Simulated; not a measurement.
Cost and result for the atomization energy of C3H9GaOS, SMILES `C[CH](C)[Ga]([OH])[SH]` (15 atoms, 14 bonds).

```json
{"atom": "C1", "x (Å)": "-1.692", "y (Å)": "0.592", "z (Å)": "-0.060"}
{"atom": "C2", "x (Å)": "-0.281", "y (Å)": "0.321", "z (Å)": "-0.570"}
{"atom": "C3", "x (Å)": "0.618", "y (Å)": "1.546", "z (Å)": "-0.446"}
{"atom": "Ga4", "x (Å)": "0.508", "y (Å)": "-1.267", "z (Å)": "0.307"}
{"atom": "O5", "x (Å)": "2.261", "y (Å)": "-1.509", "z (Å)": "0.597"}
{"atom": "S6", "x (Å)": "-0.670", "y (Å)": "-2.970", "z (Å)": "1.056"}
{"atom": "H7", "x (Å)": "-2.348", "y (Å)": "-0.275", "z (Å)": "-0.176"}
{"atom": "H8", "x (Å)": "-2.148", "y (Å)": "1.426", "z (Å)": "-0.605"}
{"atom": "H9", "x (Å)": "-1.693", "y (Å)": "0.862", "z (Å)": "1.000"}
{"atom": "H10", "x (Å)": "-0.346", "y (Å)": "0.045", "z (Å)": "-1.630"}
{"atom": "H11", "x (Å)": "0.186", "y (Å)": "2.399", "z (Å)": "-0.982"}
{"atom": "H12", "x (Å)": "1.615", "y (Å)": "1.374", "z (Å)": "-0.861"}
{"atom": "H13", "x (Å)": "0.742", "y (Å)": "1.853", "z (Å)": "0.597"}
{"atom": "H14", "x (Å)": "2.813", "y (Å)": "-0.780", "z (Å)": "0.306"}
{"atom": "H15", "x (Å)": "0.434", "y (Å)": "-3.618", "z (Å)": "1.465"}
```

Charge 0, multiplicity 1. Correlated methods include outer-core shells of Ga, which these sets cover unevenly. Scalar relativity is left out up to krypton. All single points use the PBE0-D4/def2-TZVP geometry. It is one conformer, not always the lowest. Program: an electronic-structure code. All runs use 2 threads of an AMD EPYC 7R13 on a shared host and a share of an NVIDIA H100 80 GB. Times are those of one run each, without the atoms' runs, and a repeat can differ threefold. Electronic energies, without spin–orbit coupling; frozen cores. CCSD(T)/CBS adds CCSD(T) − MP2 in def2-TZVPP to the MP2 limit, and its time is that of the two runs behind it. T1 = 0.012. With those shells the extrapolation isn't a true limit. B3LYP takes the VWN-RPA correlation (the form of Gaussian; ORCA's B3LYP/G).

CCSD(T)/CBS is a level of theory with its own doubt, some kJ/mol a heavy atom from the limit and from the frozen cores, so smaller differences don't rank the functionals.

```tsv
level	functions	wall time
r2SCAN-D4/def2-TZVPP (with forces)	340	7.5 s
B3LYP-D4/def2-TZVPP (with forces)	340	7.5 s
PBE0-D4/def2-TZVPP	340	9.5 s
PBE-D4/def2-TZVPP (with forces)	340	10 s
ωB97X-V/def2-TZVPP	340	12 s
B2PLYP/def2-TZVPP	340	13 s
MP2/def2-QZVPP	657	14 s
ωB97M-V/def2-TZVPP (with forces)	340	16 s
CCSD(T)/def2-TZVPP	340	19 s
CCSD(T)/CBS(def2)	–	33 s
```

(1) What atomization energy does each give, and how far from CCSD(T)/CBS? (Best estimate.)

Results:

(1) The calculation gave: 
```
                             level  atomization (kcal/mol)  difference from CCSD(T)/CBS  per bond
r2SCAN-D4/def2-TZVPP (with forces)                  1318.7                          0.3       0.0
 B3LYP-D4/def2-TZVPP (with forces)                  1307.9                        -10.5      -0.8
                PBE0-D4/def2-TZVPP                  1315.7                         -2.7      -0.2
   PBE-D4/def2-TZVPP (with forces)                  1334.2                         15.8       1.1
                ωB97X-V/def2-TZVPP                  1316.7                         -1.7      -0.1
                 B2PLYP/def2-TZVPP                  1297.5                        -20.9      -1.5
                    MP2/def2-QZVPP                  1324.4                          6.0       0.4
  ωB97M-V/def2-TZVPP (with forces)                  1315.4                         -3.0      -0.2
                CCSD(T)/def2-TZVPP                  1288.2                        -30.2      -2.2
                 CCSD(T)/CBS(def2)                  1318.4                          0.0       0.0
```

The D4 term adds +13.5 kcal/mol with B3LYP and +7.2 kcal/mol with PBE0; it sums over pairs of atoms, weighted by their polarisabilities, and B3LYP, whose exchange is more repulsive, gets the larger term. In def2-TZVPP, CCSD(T) changes the Hartree–Fock value by +324.5 kcal/mol (the triples alone add +18.7 kcal/mol) and MP2 changes it by +343.1 kcal/mol; breaking electron pairs costs correlation energy, which Hartree–Fock lacks. From PBE to PBE0 (25 % exact exchange), in def2-TZVPP and without D4, the atomization energy moves by −17.2 kcal/mol: exact exchange takes away binding that semilocal exchange gives to molecules.
